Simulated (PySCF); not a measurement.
AlH6NO3, neutral, multiplicity 1.

```xyz
11

Al     0.0000     0.0000     0.2489
O      0.8807     1.4867     0.5073
H      1.6120     1.4851     1.1432
O      0.8472    -1.5060     0.5073
H      0.4802    -2.1386     1.1432
O     -1.7279     0.0193     0.5073
H     -2.0922     0.6535     1.1432
N      0.0000     0.0000    -1.7792
H     -0.9675     0.0189    -2.1286
H      0.4674    -0.8473    -2.1286
H      0.5001     0.8284    -2.1286
```
Charge 0, spin multiplicity 1.

Coordinates come from a PBE-D3(BJ)/def2-SVP optimisation. The values are those of a single conformer.

The numbers are results of PySCF with PBE0/pcSseg-1, not measurements. Non-relativistic, no solvent.

**Question.** Give the absolute GIAO shielding of each atom: isotropic value and principal components (ppm). (The exact figures need the calculation; the answer reports its results.)

**Answer.** 
| atom | σ(iso) | σ11 | σ22 | σ33 | span |
|---|---|---|---|---|---|
| Al1 | 483.5 | 425.7 | 512.4 | 512.4 | 86.7 |
| O2 | 317.2 | 296.5 | 304.8 | 350.3 | 53.8 |
| H3 | 30.7 | 22.9 | 24.6 | 44.6 | 21.7 |
| O4 | 317.2 | 296.5 | 304.8 | 350.3 | 53.8 |
| H5 | 30.7 | 22.9 | 24.6 | 44.6 | 21.7 |
| O6 | 317.2 | 296.5 | 304.8 | 350.3 | 53.8 |
| H7 | 30.7 | 22.9 | 24.6 | 44.6 | 21.7 |
| N8 | 230.6 | 229.3 | 231.2 | 231.2 | 1.9 |
| H9 | 29.0 | 22.6 | 25.8 | 38.6 | 15.9 |
| H10 | 29.0 | 22.6 | 25.8 | 38.6 | 15.9 |
| H11 | 29.0 | 22.6 | 25.8 | 38.6 | 15.9 |
